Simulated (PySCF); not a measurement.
Electron correlation in At (astatine, neutral)

[Xe] 4f14 5d10 6s2 6p5, 2P determinant. All numbers are calculated (PySCF 2.14, scalar relativity by spin-free X2C-1e, in ANO-RCC-VTZP). Frozen: [Xe] 4f14 5d10; 7 electrons correlated.

| level | correlation energy (mhartree) |
| --- | --- |
| CCSD | -122.87 |
| (T) | -3.70 |
| CCSD(T) | -126.57 |

Diagnostics: T1 = 0.0058, D1 = 0.0161, largest double amplitude 0.040.

Spin-orbit coupling, absent here, splits the open shell strongly.

Cost of the coupled-cluster step: roughly 8 core-seconds, for 7 correlated electrons.
